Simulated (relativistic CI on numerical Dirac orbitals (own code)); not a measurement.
Computed by Dirac-Coulomb-Breit CI, orbitals from a KLI potential per configuration, QED by a radiative potential, unscaled Slater integrals (own radial code, finite nucleus).

Configurations in the expansion (outside the closed core [Ar] 3d10): 4s²4p⁶4d⁷, 4s²4p⁶4d⁶4f, 4s²4p⁵4d⁸, 4s4p⁶4d⁸, 4s²4p⁵4d⁷4f, 4s4p⁶4d⁷4f, 4s²4p⁶4d⁶5s, 4s²4p⁶4d⁵4f5s, 4s²4p⁶4d⁶5p, 4s²4p⁵4d⁷5s, 4s²4p⁶4d⁶5f, 4p⁶4d⁸4f, 4s²4p⁶4d⁵5s5p, 4s²4p⁶4d⁶6s, 4s4p⁶4d⁷5s, 4p⁶4d⁹, 4p⁵4d¹⁰, 4p⁵4d⁹4f, 4s²4p⁶4d⁵5s², 4s²4p⁶4d⁴4f5s², 4s²4p⁵4d⁵4f5s², 4s4p⁶4d⁵4f5s², 4p⁶4d⁸5s, 4p⁵4d⁹5s, 4p⁵4d⁸4f5s, 4p⁶4d⁷5s², 4p⁶4d⁶4f5s², 4p⁵4d⁸5s², 4p⁵4d⁷4f5s². Double excitations out of closed p, d and f shells are left out; levels of such configurations are missing from the list, as are those of other unlisted configurations, and high levels can miss mixing partners.

At this charge energies of transitions that change n are usually good to better than 1 %, and those within a shell (Δn = 0) to a few per cent.

Outline of the computed level scheme of Rn XLIV. Lowest level of each configuration: 4s²4p⁶4d⁷ ⁴F9/2 at 0.000 eV; 4s²4p⁶4d⁶4f ⁴G°9/2 at 249.506 eV; 4s²4p⁵4d⁸ ⁴G°11/2 at 252.345 eV.

Some strong electric-dipole decays among the lowest 45 levels: 4s²4p⁵4d⁸ ⁴D°7/2 → 4s²4p⁶4d⁷ ⁴F9/2 (1.9e+11 s⁻¹); 4s²4p⁶4d⁶4f ²G°9/2 → 4s²4p⁶4d⁷ ⁴F9/2 (1.8e+11 s⁻¹); 4s²4p⁵4d⁸ ⁴F°9/2 → 4s²4p⁶4d⁷ ⁴F9/2 (4.3e+10 s⁻¹); 4s²4p⁵4d⁸ ²D°5/2 → 4s²4p⁶4d⁷ ²D5/2 (4.2e+10 s⁻¹); 4s²4p⁶4d⁶4f ⁴D°1/2 → 4s²4p⁶4d⁷ ²P3/2 (3.6e+10 s⁻¹); 4s²4p⁶4d⁶4f ²F°7/2 → 4s²4p⁶4d⁷ ⁴F9/2 (3.5e+10 s⁻¹); 4s²4p⁶4d⁶4f ²D°3/2 → 4s²4p⁶4d⁷ ²D5/2 (2.8e+10 s⁻¹); 4s²4p⁵4d⁸ ²D°5/2 → 4s²4p⁶4d⁷ ²P3/2 (1.4e+10 s⁻¹).

LS names give the leading component of a level, which can be under half, so a name can repeat, a term be missing and a line seem to break the LS rules.

The run behind this took 8.9 s of wall time on one thread of Intel Xeon 6975P-C (Granite Rapids). The host was shared, so the time is rough.
